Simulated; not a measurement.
The nobelium ion No53+, configuration [Kr] 4d10 4f3. All-electron calculation, scalar-relativistic Kohn-Sham, SCAN, spin-polarised, spherical densities, finite nucleus; open shells are filled with parallel spins first (spin-orbit coupling, left out, can overturn this in heavy ions); meta-GGA in the generalised Kohn-Sham scheme; Fermi nuclear charge, rms radius 5.9 fm (estimated from 0.836 A^(1/3) + 0.57 fm). Program: a radial shooting solver on a logarithmic mesh with Libxc functionals.

Radial electron density D(r) = 4 pi r^2 rho(r):

| r (bohr) | D(r) (e/bohr) | spin D(r) |
|---|---|---|
| 0.0005603 | 19.33 | -0.000169 |
| 0.0006368 | 22.67 | -0.000198 |
| 0.0007179 | 26.25 | -0.000228 |
| 0.000816 | 30.60 | -0.000265 |
| 0.0009274 | 35.56 | -0.000306 |
| 0.001054 | 41.17 | -0.000352 |
| 0.001188 | 47.07 | -0.000400 |
| 0.001351 | 54.06 | -0.000455 |
| 0.001535 | 61.78 | -0.000516 |
| 0.001745 | 70.22 | -0.000581 |
| 0.001983 | 79.31 | -0.000649 |
| 0.002236 | 88.34 | -0.000716 |
| 0.002541 | 98.35 | -0.000788 |
| 0.002888 | 108.5 | -0.000860 |
| 0.003283 | 118.6 | -0.000931 |
| 0.003701 | 127.6 | -0.000996 |
| 0.004207 | 136.3 | -0.00106 |
| 0.004781 | 143.6 | -0.00113 |
| 0.005434 | 149.1 | -0.00121 |
| 0.006176 | 152.4 | -0.00131 |
| 0.006963 | 153.1 | -0.00144 |
| 0.007914 | 151.5 | -0.00165 |
| 0.008995 | 147.7 | -0.00196 |
| 0.01022 | 142.5 | -0.00242 |
| 0.01153 | 137.4 | -0.00304 |
| 0.0131 | 133.2 | -0.00392 |
| 0.01489 | 131.9 | -0.00506 |
| 0.01692 | 135.1 | -0.00641 |
| 0.01923 | 143.6 | -0.00786 |
| 0.02169 | 156.2 | -0.00907 |
| 0.02465 | 172.7 | -0.00976 |
| 0.02801 | 189.4 | -0.00909 |
| 0.03184 | 202.1 | -0.00584 |
| 0.0359 | 207.1 | 0.00145 |
| 0.0408 | 203.3 | 0.0175 |
| 0.04637 | 191.4 | 0.0495 |
| 0.0527 | 176.6 | 0.112 |
| 0.0599 | 165.9 | 0.231 |
| 0.06753 | 164.6 | 0.432 |
| 0.07676 | 173.5 | 0.808 |
| 0.08724 | 187.6 | 1.44 |
| 0.09915 | 196.0 | 2.45 |
| 0.1118 | 189.8 | 3.81 |
| 0.1271 | 166.2 | 5.73 |
| 0.1444 | 133.3 | 8.06 |
| 0.1641 | 106.0 | 10.5 |
| 0.1865 | 95.19 | 12.6 |
| 0.2103 | 99.28 | 13.7 |
| 0.239 | 107.2 | 13.5 |
| 0.2717 | 104.9 | 11.9 |
| 0.3088 | 87.02 | 9.11 |
| 0.3482 | 61.22 | 6.22 |
| 0.3957 | 34.28 | 3.52 |
| 0.4497 | 15.29 | 1.66 |
| 0.5111 | 5.320 | 0.633 |
| 0.5809 | 1.409 | 0.190 |
| 0.655 | 0.3087 | 0.0481 |
| 0.7444 | 0.04423 | 0.00821 |
| 0.8461 | 0.004369 | 0.000986 |
| 0.9616 | 0.0002847 | 0.0000791 |

D(r) has 4 maxima, at r = 0.00685, 0.0365, 0.101, 0.251 bohr, and minima at 0.0145, 0.0644, 0.190 bohr, inside which lie 1.80, 10.73, 29.61 electrons.

Run time: the run behind this took 0.22 s (wall time) on one thread (processor not recorded).
